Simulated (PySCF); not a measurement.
NMR data simulated for an unnamed compound:

1H NMR (300 MHz, computed): δ 4.84 (s, 3H), 3.57 (m, 2H), 2.82 (m, 2H), 2.38 (q, 2H), 1.09 (t, 3H).

13C{1H} NMR (computed): δ 151.3 (C), 50.1 (CH2), 36.3 (CH2), 27.9 (CH2), 15.4 (CH3).

Computed data (PySCF 2.14.0 with density-fitted response routines): NMR shieldings at PBE0/pcSseg-1/GIAO, geometry: GFN2-xTB. Single conformer, non-relativistic Hamiltonian, gas phase, equivalent nuclei averaged.

References, each an isolated molecule treated in the same way: 1H (σref 31.72) and 13C (σref 186.93) against TMS.

Which of these does the molecule contain: a benzene ring, a Si–H bond, a CH3CH2 unit, a non-aromatic C=C double bond, a nitrile?

## Answers


- A benzene ring: no.
- A Si–H bond: yes (δH 4.84 (s)).
- A CH3CH2 unit: yes (δC 15.4, 27.9; δH 1.09 (t), 2.38 (q)).
- A non-aromatic C=C double bond: no.
- A nitrile: no.

The data belong to `CCC1=NN([SiH3])CC1`, C5H12N2Si; they needn't prove each group on their own.

Carbon signals by region: 1 in the sp2 and nitrile region (100–160 ppm), 1 at 50–100 ppm, 3 below 50 ppm.

Shifts are as computed. Against solution values, carbons near 30 ppm lie about +3 ppm off and those near 130 ppm about +5 ppm. Of 1211 compounds with measured shifts, 218 miss one by over three times the rms of a fit or turn the order of signals round; such compounds aren't used in these exercises. Multiplicities follow the n + 1 count of equivalent neighbours, as no J values were calculated; m marks all less simple cases, F and P coupling included.

The PBE0/pcSseg-1 NMR shielding run behind this (20 atoms in its input) took 1.7 min on one thread (processor not recorded).
